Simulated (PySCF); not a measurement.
Isomers of [C8H12P]+ (charge +1), one GFN2-xTB conformer each. Single-point energies are computed at PBE0/pcSseg-1 (PySCF, gas phase, no added dispersion term), electronic only.

```
                   SMILES  GFN2-xTB relative energy (kcal/mol)
         C[PH2+]Cc1ccccc1                                  0.0
C=C[C@H]1C=C[P@H+](C)C=C1                                 33.3
    C#C[P@@H+](C)C1=CCCC1                                 41.9
```

Conformers: `[CH3:1][PH2+:2][CH2:3][c:4]1[cH:5][cH:6][cH:7][cH:8][cH:9]1` (charge +1) with C1–P2–C3–C4 180°, P2–C3–C4–C5 90°; `[CH2:1]=[CH:2][C@H:3]1[CH:4]=[CH:5][P@H+:6]([CH3:7])[CH:8]=[CH:9]1` (charge +1) with C1–C2–C3–C4 118°, C2–C3–C4–C5 91°, C4–C5–P6–C7 140°, C5–P6–C8–C9 -17°, C2–C3–C9–C8 -91°; `[CH:1]#[C:2][P@@H+:3]([CH3:4])[C:5]1=[CH:6][CH2:7][CH2:8][CH2:9]1` (charge +1) with C2–P3–C5–C6 -124°, C5–C6–C7–C8 11°, C6–C7–C8–C9 -18°, C7–C8–C9–C5 18°, P3–C5–C9–C8 169°.

What does PBE0/pcSseg-1 give for the same structures?

```
                   SMILES  PBE0/pcSseg-1 E (Eh)  PBE0/pcSseg-1 (kcal/mol)  GFN2-xTB (kcal/mol)  point group
         C[PH2+]Cc1ccccc1            -652.62123                       0.0                  0.0           Cs
C=C[C@H]1C=C[P@H+](C)C=C1            -652.56698                      34.0                 33.3           Cs
    C#C[P@@H+](C)C1=CCCC1            -652.53648                      53.2                 41.9           C1
```

Both levels put the same isomer lowest; measured from each level's own lowest isomer, the values differ by up to 11.3 kcal/mol (C#C[P@@H+](C)C1=CCCC1: 41.9 against 53.2). 

Which frontier levels and rotational constants go with these structures?

| SMILES | HOMO (eV, PBE0/pcSseg-1) | LUMO (eV) | A, B, C (MHz) |
| --- | --- | --- | --- |
| C[PH2+]Cc1ccccc1 | -10.92 | -4.48 | 3892, 683.1, 634.7 |
| C=C[C@H]1C=C[P@H+](C)C=C1 | -11.40 | -5.38 | 3225, 870.7, 789.8 |
| C#C[P@@H+](C)C1=CCCC1 | -11.65 | -5.27 | 2358, 897.1, 722.7 |

Run times: 3 timed runs behind this (PBE0/pcSseg-1 NMR shielding; inputs of 21 atoms) took 53 to 75 s of wall time each, on one thread of Arm Neoverse V1 (where recorded). Some hosts were shared with other jobs.
